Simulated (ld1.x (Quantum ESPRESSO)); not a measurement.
## Fr: TM pseudisation with LDA (PZ), scalar-relativistic reference atom.

ld1.x (Quantum ESPRESSO) 7.5 input, shortened:

```
&input
   title='Fr', zed=87., rel=1, dft='PZ', iswitch=3,
   config='[Rn] 6d0 7s1 7p0'
 /
 &inputp
   pseudotype=2, tm=.true., lloc=-1, rcloc=2.65,
   nlcc=.true., rcore=2.20
 /
3
7S  1  0   1.00   0.00  3.35  3.35  0.0
7P  2  1   0.00   0.00  4.15  4.15  0.0
6D  3  2   0.00   0.00  4.20  4.20  0.0
 &test
   configts(1)='6d0 7s1 7p0'
 /
```

Calculated quality:

- Cutoffs needed: 6 Ry and 8 Ry (the cutoffs (Ry, on a coarse ladder) from which the occupation-weighted sum of valence levels, in a spherical-Bessel basis at the reference potential, stays within 10 and 1 mRy of its value at 400 Ry)
- Ghost test: ghost states, extra bound levels that the all-electron valence spectrum of the same l lacks: s at -26.9 eV, p at -7.3 eV; a true bound ghost makes a file unfit for plane-wave use (spherical-Bessel basis up to 400 Ry, 20 bohr box)
- Largest excitation error: -18 meV (all-electron minus pseudo) for 6d0 7s0 7p1, out of 4 test configurations

Generation and tests took about 2 s on one core of a shared server CPU.
